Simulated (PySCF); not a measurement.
Metal–ligand bonds in Ta(F)4–Y. Gas-phase values, no solvent. One relaxed conformer stands for each flexible species; it need not be the lowest. Multiplicities are imposed; where one is given, others were not computed. Strings in code marks are SMILES.

The HOMO–LUMO gap from two functionals at the same geometries (PBE-D3(BJ)/def2-SVP), both in PySCF: PBE-D3(BJ)/def2-TZVP and TPSSh-D3(BJ)/def2-TZVP. 

```json
[
 {"species": "Y = OH ([Ta(F)4(OH)])", "PBE-D3(BJ)/def2-TZVP (eV)": "6.03"},
 {"species": "Y = CH3 ([Ta(F)4(CH3)])", "PBE-D3(BJ)/def2-TZVP (eV)": "4.90"},
 {"species": "Y = OCH3 ([Ta(F)4(OCH3)])", "PBE-D3(BJ)/def2-TZVP (eV)": "5.80"}
]
```

Problem. What does TPSSh-D3(BJ)/def2-TZVP give for each?

Solution. 
- Y = OH ([Ta(F)4(OH)]): 7.26
- Y = CH3 ([Ta(F)4(CH3)]): 5.95
- Y = OCH3 ([Ta(F)4(OCH3)]): 6.97
Over these rows, drawn at random from the members with no instability flagged (it was tested for open shells, ions and some series alone), PBE minus TPSSh-D3(BJ): mean -1.15 eV, from -1.22 eV to -1.05 eV.
